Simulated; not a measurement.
The numbers below are computed, except where a source is named.
Species: Pu71+. Configuration: [Ar] 3d5. Code: a radial shooting solver on a logarithmic mesh with Libxc functionals. Model: Dirac Kohn-Sham, BLYP, spin-unpolarised, spherical densities, finite nucleus; open shells fill j = l - 1/2 first; Fermi nuclear charge, rms radius 5.8948 fm.

Normalised radial functions P(r) = r R(r) (large component), r in bohr:

```
   r/bohr * 3s1/2 (the largest magnitude, 3.05, reaches the edge; | marks zero)
0.0007354                             |    *
0.0009127                             |    *
 0.001133                             |     *
 0.001406                             |      *
 0.001745                             |       *
 0.002165                             |       *
 0.002688                             |        *
 0.003336                             |         *
  0.00414                             |         *
 0.005138                             |         *
 0.006377                             |         *
 0.007914                             |        *
 0.009822                             |      *
  0.01219                             |   *
  0.01513                             *
  0.01878                        *    |
   0.0233                   *         |
  0.02892               *             |
   0.0359             *               |
  0.04455               *             |
  0.05485                     *       |
  0.06808                             | *
  0.08449                             |             *
   0.1049                             |                      *
   0.1301                             |                          *
   0.1615                             |                       *
   0.2005                             |               *
   0.2488                             |       *
   0.3088                             |  *
   0.3832                             |*
   0.4756                             *
```

3s1/2: eigenvalue -10697.4 eV, 2 radial nodes at r = 0.0151, 0.0656 bohr, <r> = 0.137 bohr, 90 % of the charge inside 0.202 bohr.

The calculation behind this took 0.07 s (wall time) on one thread (processor not recorded).
